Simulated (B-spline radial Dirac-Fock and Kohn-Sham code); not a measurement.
**Form factor and incoherent scattering function of Cf²⁷⁺**

System: californium as Cf²⁷⁺, configuration [Xe] 4f14 5d3.

Method: Dirac-Fock densities. Computed with a radial finite-basis atomic code. f₀ is the Fourier transform of the spherical electron density, S the Waller-Hartree incoherent function, and s = sin θ/λ.

| s (Å⁻¹) | f₀ | S |
| --- | --- | --- |
| 0 | 71.000 | 0.000 |
| 0.05 | 70.839 | 0.135 |
| 0.1 | 70.359 | 0.534 |
| 0.15 | 69.573 | 1.177 |
| 0.2 | 68.503 | 2.031 |
| 0.25 | 67.175 | 3.059 |
| 0.3 | 65.622 | 4.220 |
| 0.35 | 63.880 | 5.474 |
| 0.4 | 61.987 | 6.786 |
| 0.45 | 59.983 | 8.127 |
| 0.5 | 57.904 | 9.477 |
| 0.6 | 53.661 | 12.148 |
| 0.7 | 49.491 | 14.742 |
| 0.8 | 45.556 | 17.242 |
| 0.9 | 41.946 | 19.631 |
| 1 | 38.690 | 21.884 |
| 1.1 | 35.774 | 23.982 |
| 1.2 | 33.164 | 25.914 |
| 1.4 | 28.700 | 29.335 |
| 1.6 | 25.026 | 32.328 |
| 1.8 | 21.996 | 35.058 |
| 2 | 19.541 | 37.607 |
| 2.5 | 15.469 | 43.340 |
| 3 | 13.182 | 48.123 |
| 3.5 | 11.469 | 51.843 |
| 4 | 9.879 | 54.655 |
| 5 | 7.233 | 58.611 |
| 6 | 5.668 | 61.358 |

f₀ starts at the number of electrons, 71, and has fallen to half at s ≈ 1.11 Å⁻¹. The sum of ⟨r²⟩ over the electrons is 8.779 bohr².
